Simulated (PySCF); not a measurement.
This PySCF input asks for the NMR shieldings of `BC[C@@H]1[C@@H](B)[C@H]1OC(F)F`, C5H10B2F2O; the geometry comes from GFN2-xTB.

```python
import basis_set_exchange as bse
import numpy as np
from pyscf import gto, dft
from pyscf.prop import nmr

atoms = """
B    -0.977075    2.458129   -0.874206
C    -1.525017    1.023316   -0.542273
C    -0.502574   -0.087009   -0.458732
C    -0.825404   -1.388580    0.285767
B    -0.394614   -2.736663   -0.327277
C     0.184743   -0.390008    0.820614
O     1.545487   -0.765280    0.824739
C     2.399932    0.253877    0.622416
F     2.570872    1.000272    1.754307
F     3.607785   -0.243816    0.329027
H    -1.714582    3.362605   -0.838022
H     0.139441    2.627352   -1.174948
H    -2.109121    1.046384    0.382311
H    -2.254969    0.766389   -1.319836
H     0.092106   -0.217267   -1.354602
H    -1.760967   -1.351602    0.835086
H     0.604028   -2.813877   -0.926318
H    -1.094251   -3.666989   -0.227693
H    -0.090738    0.170744    1.710400
H     2.099770    0.962702   -0.174703
"""
names = dict.fromkeys(["B", "C", "O", "F", "H"], "pcSseg-1")
basis = {el: gto.basis.parse(bse.get_basis(n, elements=[el], fmt="nwchem")) for el, n in names.items()}
mol = gto.M(atom=atoms, basis=basis, charge=0, verbose=0)
mf = dft.RKS(mol, xc="PBE0")
mf.grids.level = 2
mf.grids.alignment = dft.numint.BLKSIZE   # the property module wants whole blocks of grid points
mf.conv_tol = 1e-9
mf.kernel()

calc = nmr.RKS(mf)   # GIAO
C = mf.mo_coeff
Co = C[:, mf.mo_occ > 0]
resp = mf.gen_response(singlet=True, hermi=2)
def vind(x):   # induced exchange potential for any number of trial vectors
    d = np.einsum("pi,xij,qj->xpq", C, 2 * x.reshape(-1, C.shape[1], Co.shape[1]), Co, optimize=True)
    return np.einsum("xpq,pi,qj->xij", resp(d - d.transpose(0, 2, 1)), C, Co, optimize=True).ravel()
mo1, _ = nmr.rhf.solve_mo1(calc, with_cphf=vind)
sigma = calc.kernel(mo1)
for i, s in enumerate(sigma):   # ppm
    w = np.linalg.eigvalsh((s + s.T) / 2)
    print("%2d %-2s iso %8.1f  s11 %8.1f  s22 %8.1f  s33 %8.1f" % (i, mol.atom_pure_symbol(i), w.mean(), *w))
```

Q: Give the expected output.

A: 
```
 0 B  iso      7.9  s11    -69.3  s22    -33.8  s33    126.9
 1 C  iso    146.6  s11    116.3  s22    155.0  s33    168.7
 2 C  iso    149.9  s11    118.2  s22    150.4  s33    181.2
 3 C  iso    150.3  s11     95.9  s22    157.5  s33    197.4
 4 B  iso     16.3  s11    -56.1  s22    -26.6  s33    131.7
 5 C  iso    114.2  s11     73.5  s22     93.8  s33    175.3
 6 O  iso    205.8  s11    161.3  s22    216.4  s33    239.8
 7 C  iso     60.1  s11     42.8  s22     62.0  s33     75.6
 8 F  iso    266.9  s11    188.2  s22    250.3  s33    362.2
 9 F  iso    271.7  s11    180.6  s22    293.3  s33    341.3
10 H  iso     23.6  s11     16.6  s22     26.6  s33     27.6
11 H  iso     23.5  s11     14.2  s22     27.0  s33     29.2
12 H  iso     30.4  s11     25.1  s22     29.3  s33     36.7
13 H  iso     29.7  s11     24.0  s22     28.3  s33     36.7
14 H  iso     29.3  s11     24.8  s22     27.7  s33     35.5
15 H  iso     30.2  s11     24.7  s22     28.1  s33     37.8
16 H  iso     24.3  s11     15.7  s22     27.1  s33     30.2
17 H  iso     23.8  s11     17.4  s22     26.7  s33     27.1
18 H  iso     27.8  s11     21.5  s22     29.1  s33     32.8
19 H  iso     25.0  s11     21.9  s22     25.5  s33     27.7
```

These numbers come from an equivalent density-fitted implementation of the same equations, which agrees with the script to about 0.01 ppm for H and up to a few tenths of a ppm for heavy atoms, so last digits may differ.

Size and cost of the density-fitted run: 220 basis functions, 83 s wall time on 1 thread of an Arm Neoverse N1, shared host; peak memory 1 GiB.
